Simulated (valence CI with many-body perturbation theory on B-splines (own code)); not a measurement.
**Energy levels of Pa⁷⁷⁺**

Computed by relativistic CI+MBPT: four valence electrons over a frozen Dirac-Fock core [Ne], a basis of 11 s, 11 p, 9 d, 7 f, 5 g, 2 h, 1 i functions for each j, with the one-electron correlation potential Σ1 (screened to all orders), the two-electron term Σ2, the three-electron term Σ3, Breit, model QED; selected single and double excitations, second order for the rest (own B-spline code, finite nucleus).

The last digits are not significant, and no measured levels were compared; by estimate large intervals hold to a few tenths of a per cent, small ones and those within an open d or f shell to about a per cent.

Levels 46 to 77 of 77, with energies above the lowest level, (3s^2 3p1/2^2) J=0. "Leading %" is the weight of the configuration and term that name the level; weights of strongly mixed levels are sums over their largest components and can fall short. In the jj column 3d3/2^4 stands for four electrons in 3d with j = 3/2. Lifetimes count E1, E2, E3, M1 and M2 decay at the calculated energies, and are blank where another channel may lead or the interval is too uncertain; long ones can be off by a factor of two.

```
No.  Configuration  Term  J  E (× 10³ cm⁻¹)  Leading %                    Leading jj  Lifetime
 46         3s²3d²    ³F  2           21055         40           3s^2 3d3/2^2 (57 %)   21.6 fs
 47         3s²3d²    ³P  0           21319         41           3s^2 3d3/2^2 (64 %)   19.7 fs
 48        3s3p²3d    ⁵D  4           21460         46   3s 3p1/2 3p3/2 3d5/2 (99 %)   13.7 ps
 49        3s3p²3d    ³P  2           21682         34   3s 3p1/2 3p3/2 3d5/2 (97 %)    411 fs
 50        3s3p²3d    ³G  5           21701         63  3s 3p1/2 3p3/2 3d5/2 (100 %)   26.5 ps
 51        3s3p²3d    ³F  3           21777         39   3s 3p1/2 3p3/2 3d5/2 (98 %)    766 fs
 52        3s3p²3d    ³D  3           21889         61   3s 3p1/2 3p3/2 3d5/2 (97 %)    409 fs
 53        3s3p²3d    ³P  1           21908         34   3s 3p1/2 3p3/2 3d5/2 (98 %)    718 fs
 54        3s3p²3d    ³F  4           21932         42   3s 3p1/2 3p3/2 3d5/2 (95 %)    660 fs
 55        3s3p²3d    ¹D  2           21970         34   3s 3p1/2 3p3/2 3d5/2 (95 %)    256 fs
 56        3s3p²3d    ³D  3           22039         38   3s 3p1/2 3p3/2 3d5/2 (87 %)   93.8 fs
 57        3s3p3d²   ⁵G°  2           22059         22       3s 3p1/2 3d3/2^2 (54 %)   1.13 ps
 58        3s3p²3d    ³F  4           22067         53   3s 3p1/2 3p3/2 3d5/2 (86 %)    152 fs
 59        3s3p²3d    ³D  1           22094         33   3s 3p1/2 3p3/2 3d5/2 (88 %)    217 fs
 60        3s3p²3d    ³S  1           22225         25   3s 3p1/2 3p3/2 3d5/2 (91 %)    333 fs
 61        3s3p²3d    ³D  2           22230         16   3s 3p1/2 3p3/2 3d5/2 (75 %)    226 fs
 62        3s3p²3d    ¹F  3           22232         34   3s 3p1/2 3p3/2 3d5/2 (83 %)   91.6 fs
 63          3p³3d   ³P°  0           22233         48    3p1/2^2 3p3/2 3d3/2 (74 %)    374 fs
 64        3s3p²3d    ³P  0           22252         51   3s 3p1/2 3p3/2 3d5/2 (93 %)    299 fs
 65          3p³3d   ³F°  3           22289         16    3p1/2^2 3p3/2 3d3/2 (60 %)    337 fs
 66        3s3p3d²   ⁵G°  2           22295         32       3s 3p1/2 3d3/2^2 (58 %)    144 fs
 67          3p³3d   ³D°  1           22309         32    3p1/2^2 3p3/2 3d3/2 (86 %)    196 fs
 68        3s3p²3d    ³D  2           22338         33   3s 3p1/2 3p3/2 3d5/2 (98 %)   54.1 fs
 69        3s3p3d²   ⁵G°  3           22458         15       3s 3p1/2 3d3/2^2 (61 %)   75.5 fs
 70         3s²3d²    ³F  3           22623         68       3s^2 3d3/2 3d5/2 (68 %)   36.6 fs
 71         3s²3d²    ¹G  4           22714         63       3s^2 3d3/2 3d5/2 (83 %)   45.7 fs
 72         3s²3d²    ³P  2           22725         37       3s^2 3d3/2 3d5/2 (73 %)   35.9 fs
 73        3s3p3d²   ³P°  0           22766         37       3s 3p1/2 3d3/2^2 (74 %)   42.9 fs
 74         3s²3d²    ³P  1           22772         78       3s^2 3d3/2 3d5/2 (78 %)   37.5 fs
 75        3s3p3d²   ³D°  1           22774         38       3s 3p1/2 3d3/2^2 (96 %)   44.6 fs
 76        3s3p3d²   ³P°  1           22849         27       3s 3p1/2 3d3/2^2 (90 %)   47.2 fs
 77        3s3p3d²   ³D°  2           22877         26       3s 3p1/2 3d3/2^2 (85 %)   31.1 fs
```

Time and hardware: the calculation behind this needed 3.7 min of wall time on one thread of Arm Neoverse V1. The host was shared with other jobs.
